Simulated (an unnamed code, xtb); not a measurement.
One start, two levels: Cl4HSi2 (intended: SMILES Cl[Si](Cl)[SiH](Cl)Cl), every atom displaced at random, sigma 0.20 A.

```xyz
7

Cl     1.1454     1.0029    -2.1954
Si     0.2492     1.3890    -0.7083
Cl    -1.1018     1.8443    -1.4635
Si    -0.2338    -0.5242     0.5686
Cl     1.6571    -1.4129     1.6185
Cl    -1.0977    -0.3797     2.3060
H     -0.6184    -1.9195    -0.1260
```
Charge 0, spin multiplicity 2.

With GFN2-xTB as run in xtb 6.7.1 the first stationary point (minimum) lies 143.5 kcal/mol below the start; the intended bonds are there; point group Cs.

Q: What does PBE0/def2-TZVP, unrestricted in the unnamed code give from the same start?

A: The same connectivity: the first stationary point (minimum) lies 151.8 kcal/mol below the start; the intended bonds are there; point group Cs.
Distances (Å): Cl1–Si2 2.055, Si2–Cl3 2.055, Si2–Si4 2.357, Si4–Cl5 2.043, Si4–Cl6 2.043, Si4–H7 1.480; angles (°): Cl1–Si2–Cl3 109.1, Cl1–Si2–Si4 108.6, Cl3–Si2–Si4 108.6, Si2–Si4–Cl5 107.5, Si2–Si4–Cl6 107.5, Si2–Si4–H7 115.0, Cl5–Si4–Cl6 110.3, Cl5–Si4–H7 108.3, Cl6–Si4–H7 108.3. GFN2-xTB: This xTB method has no spin polarisation; the multiplicity only sets the occupations.
PBE0: <S²> = 0.75. Bonds are judged by distance (1.2 times the sum of covalent radii, 1.32 for bridging hydrogen, 1.5 where pieces are held stiffly; atoms across a flat four-ring of two O, N, S or halogen bridges, and doubly bridged s-block atoms, are not joined).
